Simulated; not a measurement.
Reactions of CH7FGe2 (`[CH3][GeH]([F])[GeH3]`).

Isolated molecules relaxed with PBE0-D4/def2-TZVP; ΔE leaves out vibrations. CBS: MP2 limit from def2 TZ/QZ plus the TZ coupled-cluster correction, frozen cores. This one scheme is used for every species. DFT in def2-TZVPP. Elements past krypton have def2 core potentials. For Ge, In, Se, Sn, Te outer-core shells are correlated without core-valence functions, which leaves a few kJ/mol of doubt a bond. Scalar relativity is left out up to krypton. One conformer a species, not always the lowest.

```csv
reaction,r2SCAN-D4 (kcal/mol),PBE0-D4 (kcal/mol)
`[CH3][GeH]([F])[GeH3]` + `N=C=O` → `[CH3][GeH]([F])[N]=C=O` + GeH₄,-7.1,-6.1
`[CH3][GeH]([F])[GeH3]` + `B[SiH2]O` → `O[SiH2][BH][GeH3]` + `[CH3][GeH2][F]`,5.6,5.8
`[CH3][GeH]([F])[GeH3]` + `C[NH][InH2]` → `C[N]([GeH3])[InH2]` + `[CH3][GeH2][F]`,6.2,7.2
`[CH3][GeH]([F])[GeH3]` + `C#C[SiH2]C#C` → `C#[C][GeH]([CH3])[F]` + `C#C[SiH2][GeH3]`,5.6,5.0
`[CH3][GeH]([F])[GeH3]` + `FCN[SiH3]` → `CN([SiH3])CF` + `[F][GeH2][GeH3]`,16.8,16.3
`[CH3][GeH]([F])[GeH3]` + `O=[CH][SnH3]` → `[CH3][GeH]([F])[CH]=O` + `[GeH3][SnH3]`,-6.2,-6.6
`[CH3][GeH]([F])[GeH3]` + `OC[TeH]` → `OC[Te][GeH3]` + `[CH3][GeH2][F]`,-8.1,-8.2
`[CH3][GeH]([F])[GeH3]` + `OC=[Se]` → `[GeH3][CH]=[Se]` + `[CH3][GeH]([OH])[F]`,-4.2,-3.6
`[CH3][GeH]([F])[GeH3]` + `BOC(=C)N` → `[BH2][GeH]([CH3])[F]` + `C=C(N)[O][GeH3]`,36.4,36.7
`[CH3][GeH]([F])[GeH3]` + H₂S → CH₃SH + `[F][GeH2][GeH3]`,12.8,12.3
```

Q: Give the CCSD(T)/CBS values in the same order. (An estimate is asked.)

A: Computed: -8.2, 5.5, 3.5, 5.3, 17.3, -7.1, -8.8, -10.7, 34.3, 13.6 kcal/mol.

Largest T1 diagnostic: 0.018, for `N=C=O`.

Wall times of runs on species here (3 to 13 atoms): PBE0-D4/def2-TZVPP single point (28 runs), 0.25 to 6 s each on 2 to 4 threads, plus one NVIDIA H100 GPU for one of the runs; CCSD(T)/def2-TZVPP single point (28 runs), 0.3 s to 7.1 min each on 2 to 4 threads, plus one NVIDIA H100 GPU for 2 of the runs. They ran on various AMD EPYC, Arm Neoverse and Intel Xeon processors (where recorded). Some hosts and some GPUs were shared, and the program was a development build.
